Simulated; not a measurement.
`C=C[SiH2][SiH2]Cl` → `C=C[SiH3]` + `[SiH]Cl`  (silylene formation by 1,1-elimination)

Program: an electronic-structure code. Geometries: PBE0-D4/def2-TZVP. ΔE: electronic, gas phase. CCSD(T)/CBS adds triple-zeta CCSD(T) − MP2 to the extrapolated MP2 energy (def2 sets, frozen cores). This one scheme is used for every species. Functionals use def2-TZVPP. One conformer a species, not always the lowest.

`C=C[SiH2][SiH2]Cl`:

```xyz
12

C     1.395   -0.163    1.887
C     1.017    0.458    0.773
Si    0.437   -0.439   -0.749
Si   -1.809    0.087   -1.154
Cl   -1.961    2.148   -1.263
H     1.710    0.383    2.772
H     1.410   -1.247    1.962
H     1.021    1.546    0.758
H     1.218   -0.033   -1.950
H     0.577   -1.908   -0.545
H    -2.698   -0.365   -0.054
H    -2.316   -0.466   -2.436
```

`C=C[SiH3]`:

```xyz
9

C     0.294    1.451   -0.438
C    -0.141    0.560    0.447
Si   -0.151   -1.272    0.125
H     0.673    1.151   -1.411
H     0.293    2.518   -0.234
H    -0.509    0.925    1.405
H     0.683   -1.990    1.127
H     0.389   -1.525   -1.237
H    -1.532   -1.818    0.216
```

`[SiH]Cl`:

```xyz
3

Si    0.801   -0.195   -0.049
Cl   -0.777    0.546   -1.180
H    -0.024   -0.351    1.229
```

```
  level  ΔE (eV)
   BLYP     1.62
LC-ωPBE     2.22
```

Question: What does CCSD(T)/CBS give? (Best estimate.)

Answer: Computed: +2.03 eV. The listed levels differ from it by -0.41, 0.19 eV.

Largest T1 diagnostic among the species: 0.013.

From BLYP to BHLYP (50 % exact exchange), in def2-TZVPP and without D4, ΔE moves by +0.29 eV. Leaving LDA and LC-ωPBE aside and taking each functional with its dispersion term where it has one, the values, not all of them listed here, spread over 0.41 eV, from BLYP-D4 to r2SCAN0-D4. LDA lies +0.31 eV from PBE without D4. In def2-TZVPP, CCSD(T) changes the Hartree–Fock value by +0.16 eV (the triples alone add +0.04 eV) and MP2 changes it by +0.31 eV.

CCSD(T)/CBS has its own doubt, a few kJ/mol and more with outer-core shells, so smaller differences from it don't rank the levels.

Wall-clock times of runs on species here (3 to 12 atoms): BLYP-D4/def2-TZVPP single point (3 runs), 1.2 to 2.5 s each on 2 to 4 threads; PBE0-D4/def2-TZVPP single point (3 runs), 0.91 to 4.4 s each on 2 to 4 threads; LC-wPBE/def2-TZVPP single point, 2.2 s on 2 threads; PBE0-D4/def2-TZVP relaxation (3 runs), 5.5 to 55 s each on 2 to 4 threads; CCSD(T)/def2-TZVPP single point (3 runs), 2.2 s to 3.5 min each on 2 to 4 threads; PBE0-D4/def2-TZVP vibrational analysis (3 runs), 11 s to 3.5 min each on 2 to 4 threads. The processor was Arm Neoverse V1 (where recorded). Some hosts were shared with other jobs. The program was a development build.
